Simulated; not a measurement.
Results of a calculation; reference values are marked as such.
Species: the titanium ion Ti9+. Configuration: [Ne] 3s2 3p1.

Level of theory: scalar-relativistic Kohn-Sham, PBEsol, spin-unpolarised, spherical densities, finite nucleus; Fermi nuclear charge, rms radius 3.5921 fm (a radial shooting solver on a logarithmic mesh with Libxc functionals).

Energy parts (eV):
part                      energy
total                 -22388.027
kinetic                22587.837
electron-nucleus      -50537.588
Hartree                 6518.633
exchange-correlation    -956.909

Orbitals (lengths in bohr, moments of r in powers of bohr; <r^-3> diverges for s and p1/2; r(90%) holds 90 % of the orbital's charge):
orbital  occ.  eigenvalue (eV)  <r^-3>      <r^4>   <1/r>  r(90%)
1s          2        -5074.681       -  0.0001093   21.79   0.124
2s          2        -737.1670       -    0.02637   4.578   0.500
2p          6        -646.3925   269.2    0.02086   4.485   0.471
3s          2        -228.6904       -      1.159   1.618    1.29
3p          1        -202.8971   46.84      1.291   1.541    1.32
3d          0        -165.0878   5.356      1.304   1.382    1.34
4s          0        -106.8652       -      17.29  0.8015    2.50

The highest occupied level is 3p at -202.90 eV. The electron density at the nucleus is 8564 e/bohr^3 (large components only).

Run time: the calculation behind this took 0.08 s of wall time on one thread (processor not recorded).
